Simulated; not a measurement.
An input meant for AlMe3 (C3H9Al) (charge 0, singlet).

```yaml
crystal:
  periodic: [false, false, false]
  atoms:
    - {symbol: Al, position_ang: [0.106240, -0.075480, -0.044586]}
    - {symbol: C, position_ang: [1.960279, 0.123651, -0.055885]}
    - {symbol: C, position_ang: [-0.843013, 1.682605, -0.104164]}
    - {symbol: C, position_ang: [-1.001258, -1.625082, 0.039809]}
    - {symbol: H, position_ang: [2.445555, -0.902273, 0.145917]}
    - {symbol: H, position_ang: [2.490915, 0.417712, 0.848858]}
    - {symbol: H, position_ang: [2.311739, 0.463542, -0.938273]}
    - {symbol: H, position_ang: [-1.476207, 1.924996, 0.736596]}
    - {symbol: H, position_ang: [-1.591944, 1.933569, -0.831857]}
    - {symbol: H, position_ang: [-0.344487, 2.475956, -0.078075]}
    - {symbol: H, position_ang: [-2.037000, -1.526916, -0.187703]}
    - {symbol: H, position_ang: [-0.785954, -2.140436, 1.023778]}
    - {symbol: H, position_ang: [-0.784986, -2.169135, -0.842315]}
basis:
  gaussian: {orbitals: "6-31++G**"}
hamiltonian: {xc: {name: r2SCANh}}
scf: {omitted_lower_state_checks: [starts]}
relax: {f_tol: 0.0001, max_steps: 3}
```

```sh
$ dft run in.yaml --threads 2 --pin off --events-out ev --progress --plain --max-ram 4352MiB
```

Output, abridged:

```
Functional definition: r2SCANh
  name "r2SCANh"
  cite "Bursch, Neugebauer, Ehlert & Grimme, J. Chem. Phys. 156, 134105 (2022) doi:10.1063/5.0086040"
  cite "Furness, Kaplan, Ning, Perdew & Sun, J. Phys. Chem. Lett. 11, 8208 (2020) doi:10.1021/acs.jpclett.0c02405"
  cite "Furness, Kaplan, Ning, Perdew & Sun, J. Phys. Chem. Lett. 11, 9248 (2020) doi:10.1021/acs.jpclett.0c03077"
  parent r2scan
  parameter a = 0.1
  parameter k0 = 0.174
  parameter k1 = 0.065
  parameter a1 = 4.9479
  exchange = (1 - a)*r2scan_x(k0 = k0, k1 = k1, a1 = a1) + a*exact_x
  correlation = r2scan_c
these checks for a lower state are left out or cut short: starts
1337 factors; integrals over basis functions are off by at most 4.3e-4 eV
mean field evaluation 1: about -9828.3331 eV, gradient 9.7e1 eV
mean field evaluation 2: about -9819.7116 eV, gradient 1.0e2 eV
mean field evaluation 4: about -9850.3132 eV, gradient 3.4e0 eV
mean field evaluation 8: about -9850.3511 eV, gradient 3.2e-2 eV
mean field -9850.35113738 eV, -361.9937274908 hartree, gradient 4.1e-5 eV, S^2 0.000000; 0 other end points of the search recorded, 0 dependent functions left out
the calculation of the forces begins
reference -9850.35116482 eV, -361.9937284994 hartree; 20, 20 occupied and 114, 114 virtual orbitals, 1337 factors
relax step   1: F+E_penalty+E_count = -9850.35113738 eV  Δ(F+E_penalty+E_count) = +0.000e0 eV  max|allowed force component| = 6.837e0 eV/Å  Δτ_max = 0.0000 Å  (24 SCF iters, accepted)
these checks for a lower state are left out or cut short: starts, cluster_reference, orbital_swaps, neighbouring_geometries, increment
1337 factors; integrals over basis functions are off by at most 5.0e-4 eV
mean field evaluation 16: about -9851.7312 eV, gradient 1.1e1 eV
mean field -9852.13697976 eV, -362.0593559878 hartree, gradient 1.4e-5 eV, S^2 0.000000; 0 other end points of the search recorded, 0 dependent functions left out
the calculation of the forces begins
reference -9852.13700723 eV, -362.0593569972 hartree; 20, 20 occupied and 114, 114 virtual orbitals, 1337 factors
relax step   2: F+E_penalty+E_count = -9852.13697976 eV  Δ(F+E_penalty+E_count) = -1.786e0 eV  max|allowed force component| = 1.443e0 eV/Å  Δτ_max = 0.1930 Å  (26 SCF iters, accepted)
these checks for a lower state are left out or cut short: starts, cluster_reference, orbital_swaps, neighbouring_geometries, increment
1337 factors; integrals over basis functions are off by at most 5.2e-4 eV
mean field -9852.29368390 eV, -362.0651147589 hartree, gradient 7.8e-6 eV, S^2 0.000000; 0 other end points of the search recorded, 0 dependent functions left out
the calculation of the forces begins
reference -9852.29371148 eV, -362.0651157724 hartree; 20, 20 occupied and 114, 114 virtual orbitals, 1337 factors
relax step   3: F+E_penalty+E_count = -9852.29368390 eV  Δ(F+E_penalty+E_count) = -1.567e-1 eV  max|allowed force component| = 3.688e-1 eV/Å  Δτ_max = 0.1110 Å  (26 SCF iters, accepted)
Error: geometry relaxation did not converge after 3 steps: max|allowed force component| = 3.69e-1 eV/Å (threshold 1.0e-4). Raise `relax.max_steps` over both its present limit and 3, loosen `relax.f_tol`, or start from a geometry closer to equilibrium. Where this run's directory can be resumed (`checkpoint.write`), a resume goes on for up to `relax.max_steps` more
```

Question: Something in this input is off. What?

Answer: The relaxation is allowed too few steps for its threshold. The SCF steps converged, but the relaxation ran out of steps.

Cost: the calculation behind this (13 atoms in its input) lasted 21 s of wall time on 2 threads of Intel Xeon Platinum 8375C. The host was shared with other jobs. The program was a development build.
